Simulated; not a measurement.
Polarisabilities and homonuclear dispersion coefficients (atomic units). Calculated with a radial shooting solver on a logarithmic mesh with Libxc functionals: scalar-relativistic Kohn-Sham, LB94 model potential, spin-polarised, spherical densities, finite nucleus; open shells are filled with parallel spins first (spin-orbit coupling, left out, can overturn this in heavy ions); Fermi nuclear charge, rms radius of each element as measured or else 0.836 A^(1/3) + 0.57 fm. Response by self-consistent Sternheimer equations with the Hartree and adiabatic LDA kernel, the relativistic mass of each level held fixed and spin-orbit coupling left out. For heavy and open-shell atoms this level of theory can miss by tens of per cent. "Uncoupled" leaves out the induced potential. Quadrupole and octupole values are given only where no p, d or f shell is open.

species,configuration,alpha1 (bohr^3),"alpha1, uncoupled",alpha2 (bohr^5),alpha3 (bohr^7),C6,C8,recommended alpha1
Pa,[Rn] 5f2 6d1 7s2,121.9,231.0,-,-,1949,-,154 +/- 20
Pa+,[Rn] 5f2 7s2,71.34,134.9,-,-,902.2,-,-
Pa2+,[Rn] 5f2 6d1,19.75,31.56,-,-,153.7,-,-
Pa3+,[Rn] 5f2,11.73,23.87,-,-,79.61,-,-
Pa4+,[Rn] 5f1,7.887,14.07,-,-,54.94,-,-
Pa5+,[Rn],6.160,10.42,20.91,108.9,40.17,655.3,-
Pa6+,[Hg] 6p5,5.091,8.490,-,-,29.62,-,-

Recommended values: Schwerdtfeger and Nagle, table of static dipole polarisabilities (2023 update), measured or computed.

Timing: 7 timed runs behind this took 1.7 to 2.8 s of wall time each (median 1.9 s), on one thread (processor not recorded).
